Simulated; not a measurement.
A set of 12 reactions (ligand exchange), with CCSD(T)/CBS values in kJ/mol:

```csv
reaction,ΔE
`CB(Cl)Br` + HBr → `ClB(Br)Br` + CH₄,-58.9
`[AlH2][S]BS` + PH₃ → `PBS` + `[AlH2][SH]`,38.0
`CC(Cl)B(F)F` + `N[SiH3]` → `FB(F)N[SiH3]` + `CCCl`,-116.7
`COB(Br)OC` + H–F → `COB(F)OC` + HBr,-55.0
`O[SiH2]C(O)[SiH3]` + `CNB[SiH3]` → `CN([SiH3])B[SiH3]` + `OC[SiH2]O`,-33.3
`[SiH3]C[SiH2]C=S` + HI → `[SiH3]C[SiH2]I` + `C=S`,-89.3
`Cl[SiH2][NH][GeH3]` + `NBO` → `NBO[SiH2]Cl` + `[NH2][GeH3]`,-27.2
`CB(N)[SiH2]C#N` + `BN` → `BNB(C)N` + `N#C[SiH3]`,-79.1
`Cl[BH][SbH2]` + `O[SiH3]` → `[SiH3][O][SbH2]` + `BCl`,1.8
`[AlH2][SiH2]CS[SiH3]` + HCl → `[SiH3]SC[SiH2]Cl` + `[AlH3]`,-52.0
`[SiH3][AlH][Al]1[CH2][CH2]1` + NH₃ → `[NH2][AlH][SiH3]` + `[CH2]1[CH2][AlH]1`,-63.2
`FC[CH](F)[GeH3]` + `O[SiH](Cl)Cl` → `Cl[SiH](Cl)[O][GeH3]` + `FCCF`,-70.4
```

Computed with an electronic-structure code on PBE0-D4/def2-TZVP structures; ΔE is electronic, products minus reactants. CBS: MP2 limit from def2 TZ/QZ plus the TZ coupled-cluster correction, frozen cores. This one scheme is used for every species. Functionals use def2-TZVPP. B3LYP here is the variant with VWN-RPA as its local correlation; programs differ in this. def2 core potentials past Kr. For Br, Ge, I, Sb outer-core shells are correlated without core-valence functions, which leaves a few kJ/mol of doubt a bond. Scalar relativity is left out up to krypton. One conformer a species, not always the lowest. Close contacts that the SMILES don't draw, and that count in the energies: S···Al 2.52 Å in `[AlH2][SiH2]CS[SiH3]`.

Problem. Give the mean, mean absolute and largest difference (level minus CCSD(T)/CBS, kJ/mol) for: B3LYP-D4, ωB97X-V, PBE, r2SCAN, PBE0, HF/def2-TZVPP, MP2/def2-TZVPP, CCSD/def2-TZVPP, HF/def2-QZVPP, MP2/def2-QZVPP, SCS-MP2/def2-QZVPP, HF/CBS(def2), MP2/CBS(def2), CCSD/CBS(def2). (Estimate.)

Solution. The calculation gave: 
| level | mean | mean absolute | largest |
| --- | --- | --- | --- |
| B3LYP-D4 | -1.7 | 4.1 | -11.8 |
| ωB97X-V | -1.6 | 4.1 | -10.3 |
| PBE | 7.7 | 9.7 | 26.2 |
| r2SCAN | 1.3 | 4.3 | -11.7 |
| PBE0 | 4.4 | 6.6 | 16.8 |
| HF/def2-TZVPP | -15.7 | 17.4 | -38.6 |
| MP2/def2-TZVPP | -1.4 | 3.8 | -7.8 |
| CCSD/def2-TZVPP | -1.7 | 3.3 | -10.7 |
| HF/def2-QZVPP | -16.7 | 18.5 | -39.8 |
| MP2/def2-QZVPP | -2.1 | 4.6 | -10.1 |
| SCS-MP2/def2-QZVPP | -5.2 | 5.6 | -13.1 |
| HF/CBS(def2) | -16.8 | 18.7 | -39.9 |
| MP2/CBS(def2) | -2.0 | 5.1 | -10.8 |
| CCSD/CBS(def2) | -2.4 | 2.9 | -6.1 |

The largest T1 diagnostic in the set is 0.017, for `[SiH3][AlH][Al]1[CH2][CH2]1` (customary mark 0.02).

CCSD(T)/CBS is a level of theory with its own doubt, and the functionals carry their triple-zeta basis error, so these figures describe this set and don't rank the functionals.

Wall times of runs on species here (2 to 15 atoms): PBE0-D4/def2-TZVPP single point (47 runs), 0.15 to 8.5 s each on 2 to 4 threads, plus one NVIDIA H100 GPU for one of the runs; wB97X-V/def2-TZVPP single point (47 runs), 0.4 to 16 s each on 2 to 4 threads, plus one NVIDIA H100 GPU for one of the runs; MP2/def2-QZVPP single point (30 runs), 4.3 to 52 s each on 2 to 4 threads, plus one NVIDIA H100 GPU for one of the runs; PBE0-D4/def2-TZVP vibrational analysis (39 runs), 1.2 s to 4.1 min each on 2 to 4 threads, plus one NVIDIA H100 GPU for one of the runs. They ran on various AMD EPYC, Arm Neoverse and Intel Xeon processors (where recorded). Some hosts and some GPUs were shared with other jobs. The program was a development build.
